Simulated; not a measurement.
Reactions of C2H6AlF (`[CH3][Al]([CH3])[F]`).

Gas-phase electronic energies from the program, PBE0-D4/def2-TZVP geometries. CBS: MP2 limit from def2 TZ/QZ plus the TZ coupled-cluster correction, frozen cores. This one scheme is used for every species, atoms too. Functionals use def2-TZVPP. Open shells (•) are unrestricted, without spin–orbit coupling. Spin–orbit coupling would lower the free atoms: a little for Al, C, F. One conformer a species, not always the lowest.

| reaction | CCSD(T)/CBS(def2) (kJ/mol) |
| --- | --- |
| `[CH3][Al]([CH3])[F]` + CH₃SH → `C[S][Al]([CH3])[F]` + CH₄ | ? |
| `[CH3][Al]([CH3])[F]` + CH₃OH → `C[O][Al]([CH3])[F]` + CH₄ | -143 |
| `[CH3][Al]([CH3])[F]` → Al• + 2 C• + F• + 6 H• | 3764 |
| `[CH3][Al]([CH3])[F]` + H₂O → `[CH3][Al]([CH3])[OH]` + H–F | 54 |
| `[CH3][Al]([CH3])[F]` + `FC([SiH3])B[SiH3]` → `[CH3][Al]([CH3])[BH][SiH3]` + `FC(F)[SiH3]` | ? |
| `[CH3][Al]([CH3])[F]` + `CC(C)S` → `CC(C)[S][Al]([CH3])[CH3]` + H–F | 76 |

(1) Fill in the missing values. (Estimate.)

Largest T1 diagnostic: 0.018, for Al•.

Answers

(1) The calculation gave: `[CH3][Al]([CH3])[F]` + CH₃SH → `C[S][Al]([CH3])[F]` + CH₄: -112.5 kJ/mol; `[CH3][Al]([CH3])[F]` + `FC([SiH3])B[SiH3]` → `[CH3][Al]([CH3])[BH][SiH3]` + `FC(F)[SiH3]`: +305.7 kJ/mol.

Wall-clock times of runs on species here: PBE0-D4/def2-TZVP vibrational analysis (11 runs), 0.8 s to 4.7 min each. They ran on 2 to 4 threads of various AMD EPYC, Arm Neoverse and Intel Xeon processors (where recorded). Some shared hosts; development build.
